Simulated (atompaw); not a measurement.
PBE PAW (atompaw) dataset for neptunium (Np), non-relativistic all-electron reference.

Input for atompaw 4.2.0.5:

```
Np 93
GGA-PBE loggrid 2001 logderivrange -4 5 226
7 7 6 5 0 0
7 1 0
6 2 1
5 3 4
0 0 0
c
c
c
c
c
c
v
c
c
c
c
v
v
c
c
c
v
c
v
3
3.00 2.35 2.05 2.85
y
0.25
n
n
y
0.9
n
y
0.55
n
modrrkj vanderbiltortho sinc
bessel
3.00
3.00
3.00
2.60
3.00
3.00
3.00
1.10
PWSCFOUT
UPFDX 0.0125d0 UPFXMIN -7.d0 UPFZMESH 93.d0
END
```

Command:

```bash
atompaw < Np.input > Np.log
```

Output (summary file):

```
Completed calculations for Np (AE)

 Exchange-correlation type: GGA, Perdew-Burke-Ernzerhof

 Radial integration grid is logarithmic
 r0 =   7.4649135E-05 h =   6.9423696E-03   n =      2001 rmax =   8.0000000E+01

 Non-relativistic calculation

 AEatom converged in  50 iterations
   nz     =  93.00
   delta  =       3.758309574910E-17

 All Electron Orbital energies:
  n  l      occupancy      energy
  1  0      2.0000000E+00 -7.5511045E+03
  2  0      2.0000000E+00 -1.3123553E+03
  3  0      2.0000000E+00 -3.3178262E+02
  4  0      2.0000000E+00 -8.4103580E+01
  5  0      2.0000000E+00 -1.8380256E+01
  6  0      2.0000000E+00 -2.7135541E+00
  7  0      2.0000000E+00 -2.5481458E-01
  2  1      6.0000000E+00 -1.2701470E+03
  3  1      6.0000000E+00 -3.1109832E+02
  4  1      6.0000000E+00 -7.4524947E+01
  5  1      6.0000000E+00 -1.4653764E+01
  6  1      6.0000000E+00 -1.6783170E+00
  7  1      0.0000000E+00 -1.0481142E-01
  3  2      1.0000000E+01 -2.7246017E+02
  4  2      1.0000000E+01 -5.6661189E+01
  5  2      1.0000000E+01 -8.1359706E+00
  6  2      1.0000000E+00 -2.7589811E-01
  4  3      1.4000000E+01 -3.1895179E+01
  5  3      4.0000000E+00 -8.1877946E-01

 Total energy
   Total                    :   -52671.12014495833864

 ---
 Completed calculations for Np (SC)

 Exchange-correlation type: GGA, Perdew-Burke-Ernzerhof

 Radial integration grid is logarithmic
 r0 =   7.4649135E-05 h =   6.9423696E-03   n =      2001 rmax =   8.0000000E+01

 Non-relativistic calculation

 SCatom converged in   1 iterations
   nz     =  93.00
   delta  =       1.321815848532E-18

 Valence Electron Orbital energies:
  n  l      occupancy      energy
   7  0      2.0000000E+00 -2.5481458E-01
   6  1      6.0000000E+00 -1.6783170E+00
   7  1      0.0000000E+00 -1.0481142E-01
   6  2      1.0000000E+00 -2.7589811E-01
   5  3      4.0000000E+00 -8.1877946E-01

 Total energy
   Total                    :   -52671.12014495789481
   Valence                  :     -953.32420944812884

 PAW parameters:
       lmax =            3
         rc =    3.0198416647926356
        irc =         1529
   rc_shape =    2.3520142229484464
    rc_vloc =    2.0613530340130000
    rc_core =    2.8566912018791037
   Vloc: truncated form - Vps(r)=A.sin(qr)/r for r<rc
   Projector type: modified RKKJ projectors + Vanderbilt ortho.
   Sinc^2 compensation charge shape zeroed at   2.3520E+00

 Number of basis functions     8
 No.   n  nodes  l      Energy         Cp coeff         Occ
  1    7    6    0   -0.2548146E+00 -0.7413589E+02  0.2000000E+01
  2  999    7    0    0.2500000E+00 -0.3872061E+01  0.0000000E+00
  3    6    4    1   -0.1678317E+01  0.6372650E+01  0.6000000E+01
  4    7    5    1   -0.1048114E+00  0.2228051E+02  0.0000000E+00
  5    6    3    2   -0.2758981E+00 -0.6992510E+02  0.1000000E+01
  6  999    4    2    0.9000000E+00 -0.8609624E+00  0.0000000E+00
  7    5    1    3   -0.8187795E+00  0.4450963E+01  0.4000000E+01
  8  999    2    3    0.5500000E+00  0.1251478E-01  0.0000000E+00

 Eigenvalues of overlap operator (in the basis of projectors):
    1        3.35914317E-02
    2        1.56166124E-01
    3        2.80290195E-01
    4        3.62226213E+00
    5        3.27390129E+01
    6        1.87155404E+02
    7        3.14620244E+02
    8        1.64302786E+03

 Orbital leakage outside PAW augmentation regions
   orb  is_core?  %out_of_sphere
   1 0    T           0.00
   2 0    T           0.00
   3 0    T           0.00
   4 0    T           0.00
   5 0    T           0.00
   6 0    T           1.63
   7 0    F          87.77
   2 1    T           0.00
   3 1    T           0.00
   4 1    T           0.00
   5 1    T           0.00
   6 1    F           4.91
   7 1    F          95.56
   3 2    T           0.00
   4 2    T           0.00
   5 2    T           0.00
   6 2    F          38.99
   4 3    T           0.00
   5 3    F           1.17

 Summary of PAW energies
   Total valence energy     :   -953.32411035661949
   Smooth energy            :     20.96679280146102
   One center               :   -974.29090315808048
   Smooth kinetic           :     10.32650181093603
   Vloc energy              :      0.80310601494528
   Smooth exch-corr         :     -5.31144953547232
   One-center xc            :   -880.38267279816068
```

Note: ghost state, extra bound levels that the all-electron valence spectrum of the same l lacks: s at -30.9 eV. A true bound ghost makes a file unfit for plane-wave use.

The run took about 1.3 s on one core of a shared server CPU.
